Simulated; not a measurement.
All-electron atom: At VI in [Hg] (the NIST ground configuration).

Method: Dirac Kohn-Sham, PBE, spin-unpolarised, spherical densities, finite nucleus; Fermi nuclear charge, rms radius 5.5391 fm; computed with a radial shooting solver on a logarithmic mesh with Libxc functionals.

Energy parts (hartree):
part                       energy
total                 -22914.2982
kinetic                27015.1732
electron-nucleus      -58107.4913
Hartree                 8591.9123
exchange-correlation    -413.8924

Orbitals (lengths in bohr, moments of r in powers of bohr):
orbital,occ.,eigenvalue (hartree),<1/r>,small-component weight
1s1/2,2,-3517.918,107.1,1.06e-01
2s1/2,2,-638.8820,26.67,2.46e-02
2p1/2,2,-614.8022,26.64,2.48e-02
2p3/2,4,-519.2629,20.80,2.15e-02
3s1/2,2,-157.3976,9.767,8.34e-03
3p1/2,2,-146.4135,9.680,8.30e-03
3p3/2,4,-124.8764,8.150,7.36e-03
3d3/2,4,-106.8733,8.051,7.25e-03
3d5/2,6,-102.3437,7.719,7.00e-03
4s1/2,2,-38.61880,4.163,2.92e-03
4p1/2,2,-33.78426,4.054,2.82e-03
4p3/2,4,-28.40525,3.526,2.46e-03
4d3/2,4,-20.53940,3.335,2.26e-03
4d5/2,6,-19.53599,3.219,2.17e-03
4f5/2,6,-9.28689,2.907,1.81e-03
4f7/2,8,-9.04804,2.862,1.78e-03
5s1/2,2,-8.84034,1.771,8.36e-04
5p1/2,2,-7.10951,1.654,7.48e-04
5p3/2,4,-6.01004,1.462,6.33e-04
5d3/2,4,-3.52969,1.213,4.53e-04
5d5/2,6,-3.38143,1.172,4.29e-04
6s1/2,2,-2.52964,0.7362,1.92e-04

The highest occupied level is 6s1/2 at -68.835 eV. Summed over all electrons, <r^2> = 34.34 bohr^2, which gives a Langevin (diamagnetic) susceptibility term of -27.2 x 10^-6 cm^3/mol.

The calculation behind this took 0.25 s on one thread (processor not recorded).
